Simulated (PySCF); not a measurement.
Isomers of C3H9F2Si2 (doublet state), one GFN2-xTB conformer each. Single-point energies are computed at B3LYP/pcH-1 (PySCF, gas phase, no added dispersion term), electronic only. GFN2-xTB treats the open shell by occupation alone, and not every SCF solution was tested for stability.

Question: Rank them by B3LYP/pcH-1 energy, lowest first (kJ/mol).
A. `[CH3:1][CH:2][Si@@H:3]([SiH3:4])[CH:5]([F:6])[F:7]` (doublet state) with C1–C2–Si3–Si4 -76°, C2–Si3–C5–F6 173°
B. `[CH3:1][C:2]([CH2:3][SiH2:4][F:5])[SiH2:6][F:7]` (doublet state) with C1–C2–C3–Si4 89°, C2–C3–Si4–F5 -57°, C1–C2–Si6–F7 -178°
C. `[CH3:1][C@H:2]([CH2:3][SiH:4][F:5])[SiH2:6][F:7]` (doublet state) with C1–C2–C3–Si4 -67°, C2–C3–Si4–F5 -81°, C1–C2–Si6–F7 -67°
D. `[CH2:1][CH2:2][Si@@H:3]([SiH3:4])[CH:5]([F:6])[F:7]` (doublet state) with H–C1–C2–Si3 84° and -85°, C1–C2–Si3–Si4 66°, C2–Si3–C5–F6 -71°
E. `[CH3:1][C:2]([SiH2:3][SiH3:4])[CH:5]([F:6])[F:7]` (doublet state) with C1–C2–Si3–Si4 98°, C1–C2–C5–F6 173°
F. `[CH3:1][C@H:2]([CH2:3][SiH2:4][F:5])[SiH:6][F:7]` (doublet state) with C1–C2–C3–Si4 -76°, C2–C3–Si4–F5 -91°, C1–C2–Si6–F7 -69°

Answer: B (0.0), C (14.3), F (21.9), E (339.5), A (359.1), D (379.1).

As drawn, the lowest has an Si–F bond, which the highest lacks; the highest has two fluorines on one carbon and an Si–Si bond, which the lowest lacks. Neighbours under 21 kJ/mol apart (C[C](C[SiH2]F)[SiH2]F and C[C@H](C[SiH]F)[SiH2]F; C[C@H](C[SiH]F)[SiH2]F and C[C@H](C[SiH2]F)[SiH]F; C[C]([SiH2][SiH3])C(F)F and C[CH][Si@@H]([SiH3])C(F)F; C[CH][Si@@H]([SiH3])C(F)F and [CH2]C[Si@@H]([SiH3])C(F)F) can change places with a better method, another conformer or zero-point energy. GFN2-xTB itself gives, in the same order: 0.0, 23.2, 22.2, 376.6, 429.7, 470.0. Both levels put the same isomer lowest; measured from each level's own lowest isomer, the values differ by up to 90.9 kJ/mol ([CH2]C[Si@@H]([SiH3])C(F)F: 470.0 against 379.1).

Cost: 6 timed runs behind this (inputs of 16 atoms) needed 70 s to 1.8 min of wall time each (median 82 s), on one thread of various AMD EPYC and Arm Neoverse processors. The hosts were shared with other jobs.
